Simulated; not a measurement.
A set of 12 reactions (bond dissociation), with CCSD(T)/CBS values in kJ/mol:

```json
{"reaction": "`OC[SiH2][SiH2]O` → `[CH2]O`• + `O[SiH2][SiH2]`•", "ΔE": "328.3"}
{"reaction": "`CN[SiH2]OC` → `C[NH]`• + `CO[SiH2]`•", "ΔE": "455.6"}
{"reaction": "`CO[Si](N)(F)Cl` → `C[O]`• + `N[Si](F)Cl`•", "ΔE": "541.0"}
{"reaction": "`C[Si](N)(Cl)Cl` → `[CH3]`• + `N[Si](Cl)Cl`•", "ΔE": "410.8"}
{"reaction": "`N[SiH]([SiH3])Cl` → Cl• + `N[SiH][SiH3]`•", "ΔE": "473.0"}
{"reaction": "`B[SiH](F)Cl` → `[BH2]`• + `F[SiH]Cl`•", "ΔE": "387.5"}
{"reaction": "`[CH3][Al]([CH3])[CH2]F` → `[CH2][Al]([CH3])[CH3]`• + F•", "ΔE": "434.4"}
{"reaction": "`C#COC(=O)OC` → `CO[C]=O`• + `C#C[O]`•", "ΔE": "274.4"}
{"reaction": "`[F][Sn]([SH])([SH])[SH]` → F• + `[SH][Sn]([SH])[SH]`•", "ΔE": "488.3"}
{"reaction": "`CN([SiH3])[SiH2]Cl` → `C[N][SiH2]Cl`• + `[SiH3]`•", "ΔE": "463.9"}
{"reaction": "`[CH3][GeH2][SH]` → `[CH3][GeH][SH]`• + H•", "ΔE": "371.8"}
{"reaction": "`F[SiH2]SS` → `[SH]`• + `F[SiH2][S]`•", "ΔE": "275.7"}
```

Calculated with an electronic-structure code (gas phase, PBE0-D4/def2-TZVP geometries, no zero-point term in ΔE). CBS: MP2 limit from def2 TZ/QZ plus the TZ coupled-cluster correction, frozen cores. This one scheme is used for every species, atoms too. DFT in def2-TZVPP. B3LYP here is the variant with VWN-RPA as its local correlation; programs differ in this. Open shells (•) are unrestricted, without spin–orbit coupling. Spin–orbit coupling would lower the free atoms: a little for Cl, F. def2 core potentials past Kr. Bonds to Ge, Sn are less sure, by a few kJ/mol each and by 10 to 20 or more in all where they break to atoms, as the def2 sets lack core-valence functions. Scalar relativity is left out up to krypton. One conformer a species, not always the lowest.

Give the mean, mean absolute and largest difference (level minus CCSD(T)/CBS, kJ/mol) for: PBE-D4, B3LYP-D4, ωB97X-V, ωB97M-V, PBE, r2SCAN, B3LYP, HF/def2-TZVPP, MP2/def2-TZVPP, CCSD/def2-TZVPP, CCSD(T)/def2-TZVPP, SCS-MP2/def2-QZVPP, MP2/CBS(def2), CCSD/CBS(def2). (An estimate is asked.)

The program gave:
| level | mean | mean absolute | largest |
| --- | --- | --- | --- |
| PBE-D4 | -21.5 | 26.8 | -53.9 |
| B3LYP-D4 | -26.8 | 26.8 | -41.3 |
| ωB97X-V | -5.6 | 6.6 | -18.7 |
| ωB97M-V | -3.4 | 5.6 | -15.2 |
| PBE | -28.5 | 32.0 | -64.3 |
| r2SCAN | -34.1 | 34.1 | -54.8 |
| B3LYP | -38.0 | 38.0 | -57.8 |
| HF/def2-TZVPP | -127.0 | 127.0 | -194.7 |
| MP2/def2-TZVPP | 7.7 | 12.1 | 22.3 |
| CCSD/def2-TZVPP | -22.1 | 22.1 | -37.9 |
| CCSD(T)/def2-TZVPP | -14.0 | 14.0 | -23.1 |
| SCS-MP2/def2-QZVPP | 9.6 | 10.0 | 24.0 |
| MP2/CBS(def2) | 21.8 | 23.5 | 35.5 |
| CCSD/CBS(def2) | -8.1 | 8.1 | -16.4 |

The largest T1 diagnostic in the set is 0.023, for `C#C[O]`• (customary mark 0.045).

CCSD(T)/CBS is a level of theory with its own doubt, and the functionals carry their triple-zeta basis error, so these figures describe this set and don't rank the functionals.

Wall times of runs on species here (2 to 14 atoms): PBE-D4/def2-TZVPP single point (32 runs), 0.45 to 9.5 s each on 2 to 4 threads, plus one NVIDIA H100 GPU for one of the runs; B3LYP-D4/def2-TZVPP single point (32 runs), 0.45 to 16 s each on 2 to 4 threads, plus one NVIDIA H100 GPU for one of the runs; wB97X-V/def2-TZVPP single point (32 runs), 1.1 to 33 s each on 2 to 4 threads, plus one NVIDIA H100 GPU for one of the runs; wB97M-V/def2-TZVPP single point (32 runs), 1.4 to 41 s each on 2 to 4 threads, plus one NVIDIA H100 GPU for one of the runs; PBE0-D4/def2-TZVP relaxation (32 runs), 1.4 s to 1.9 min each on 2 to 4 threads, plus one NVIDIA H100 GPU for 2 of the runs; PBE0-D4/def2-TZVP vibrational analysis (30 runs), 1.7 s to 3.7 min each on 2 to 4 threads. They ran on various AMD EPYC, Arm Neoverse and Intel Xeon processors (where recorded). Some hosts and some GPUs were shared, so the times are rough. The program was a development build.
